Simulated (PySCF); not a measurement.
## Vertical ionisation of several complexes

Computed with PySCF 2.14.0, PBE0, def2-SVP on the ligands and scalar-relativistic core potentials on the metal (def2; Stuttgart 1997 for actinides; CRENBL for Ra), no spin-orbit coupling, vacuum. One electron is taken off at the relaxed geometry; the lower of the one or two spin states computed is given. Charges are Mulliken's.

```
    compound    state  point group  M–first ligand (Å)  ionisation energy (eV)  −ε(HOMO) (eV)  state after  change of charge on M (e)  spin on M after (e)
[Ce(Cp)Cl2]+  singlet           C1               2.653                   13.98          12.30      doublet                       0.04                 0.14
[HfH3(H2O)]+  singlet           Cs               1.805                   15.79          13.32      doublet                       0.22                 0.17
 [Tl(NCS)2]+  singlet          C2v               2.050                   13.74          12.08      doublet                       0.15                -0.06
  [HfO(OH)]+  singlet           Cs               1.719                   16.67          14.22      doublet                       0.44                -0.10
     [PbSF]+  singlet          C∞v               2.262                   16.34          14.14      doublet                       0.37                 0.03
```

Q: What follows for compound [Bi(BH4)2]+, state singlet, point group C2, M–first ligand (Å) 2.046?

A: ionisation energy (eV): 16.21, −ε(HOMO) (eV): 14.20, state after: doublet, change of charge on M (e): 0.26, spin on M after (e): 0.17.

One start shape was tried for each compound. Distances are means of the shortest metal–ligand contacts. Open shells may have lower solutions than those found. Not shown here to be minima: [Ce(Cp)Cl2]+. Ligands: Cp cyclopentadienyl, NCS thiocyanate bound by N.

Cost: 19 timed runs behind this (inputs of 3 to 13 atoms) took 1 s to 7.3 min of wall time each (median 13 s), on 2 to 4 threads of various Arm Neoverse and Intel Xeon processors. The hosts were shared, so the times are rough.
